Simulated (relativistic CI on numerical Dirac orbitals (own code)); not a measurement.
# Bh XCIX: sensitivity of the levels to the model

Base calculation: Dirac-Coulomb-Breit CI, orbitals from a KLI potential per configuration, model QED, unscaled Slater integrals.

Configuration list (outside the closed core 1s2): 2s2 2p5, 2s 2p6, 2s2 2p4 3s, 2s2 2p4 3p, 2s2 2p4 3d, 2p6 3s, 2p6 3p, 2s 2p5 3s, 2p6 3d, 2s 2p5 3p, 2s2 2p4 4s, 2s2 2p4 4p, 2s 2p5 3d, 2s2 2p4 4d, 2s2 2p3 3s2, 2s2 2p4 4f. Levels of other configurations are missing.

The lowest level and the first level of each name with at least 55 % of one term (blank where a level has no safe partner in the second run):

```csv
Level,Base (eV),Shift (eV)
2s2 2p5 2P°_3/2,0.0,0.0
2s2 2p5 2P°_1/2,8551.4,-0.5
2s 2p6 2S_1/2,9420.4,+0.5
2s2 2p4 3s 4P_5/2,17142.6,-6.3
2s2 2p4 3s 2P_3/2,17162.3,-6.2
2s2 2p4 3s 2S_1/2,17260.4,-6.7
2s2 2p4 3p 2P°_1/2,17502.1,-6.2
2s2 2p4 3p 4D°_7/2,19843.7,-5.6
2s2 2p4 3d 2D_3/2,20190.2,-7.2
2s2 2p4 3d 4F_9/2,20553.9,-6.6
2s2 2p4 3d 2P_1/2,20579.2,-6.6
2s2 2p4 3s 4P_3/2,25738.9,-4.0
2s2 2p4 3s 2D_5/2,25751.1,-4.3
2s2 2p4 3s 2P_1/2,25755.6,-3.8
2s2 2p4 4s 4P_5/2,25759.4,-6.3
2s2 2p4 4s 2S_1/2,25872.6,-7.3
2s2 2p4 4p 2P°_1/2,25969.8,-7.1
2s 2p5 3s 4P°_5/2,26480.5,-4.4
2s 2p5 3s 2P°_3/2,26534.7,-4.2
2s 2p5 3s 2P°_1/2,26646.9,-4.6
2s2 2p4 4p 4D°_7/2,26862.5,-6.5
2s 2p5 3p 2D_3/2,26887.9,-4.8
```

At this charge energies of transitions that change n are usually good to better than 1 %, and those within a shell (Δn = 0) to a few per cent.

Task: One thing was changed in a second run, which moved the levels as shown. Which?
A. configuration mixing switched off
B. QED terms removed
C. Breit term removed
D. one mean potential for all configurations

Result: D. One mean potential for all configurations. One potential for all configurations removes the relaxation of the orbitals, which moves whole configurations and changes the integrals a little.

LS names give the leading component of a level, which can be under half, so a name can repeat, a term be missing and a line seem to break the LS rules.

Time and hardware: of two timed runs behind this, the shorter took 0.49 s of wall time and the longer 0.6 s, on one thread (processor not recorded).
